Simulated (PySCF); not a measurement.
Correlation energy of Sg⁶⁷⁺ (seaborgium, charge +67)

[Kr] 4d3, high-spin 4F determinant. Computed with PySCF 2.14 in an uncontracted even-tempered set (17 s from 11 bohr⁻², ratio 2.5; 14 p from 15 bohr⁻², ratio 2.5; 8 d from 15 bohr⁻², ratio 2.5; 4 f from 63 bohr⁻², ratio 2.7; 3 g from 94 bohr⁻², ratio 2.7), with scalar relativity by spin-free X2C-1e. Frozen: [Ar] 3d10; 11 electrons correlated; the 35 highest virtual orbitals of each spin left out.

```tsv
level	correlation energy (mhartree)
CCSD	-286.13
(T)	-0.44
CCSD(T)	-286.57
```

Diagnostics: T1 = 0.00022, D1 = 0.0005, largest double amplitude 0.017.

Spin-orbit coupling is strong in this species (close to jj coupling), so the high-spin LS determinant is a model state, not a physical level.

Cost of the coupled-cluster step: 120 s of wall time on 1 thread of Neoverse-V1 (shared host), for 11 correlated electrons.

At this charge the one-electron X2C treatment keeps the bare 1/r₁₂, with no two-electron picture change or Breit term. The effect here is smaller than on the frozen 1s shell; and a scalar Hamiltonian misses the large spin-orbit splitting of the p shells, which matters for ns² → np² pairs.

Spin-orbit coupling is strong in this species, so the high-spin LS determinant is a model state.
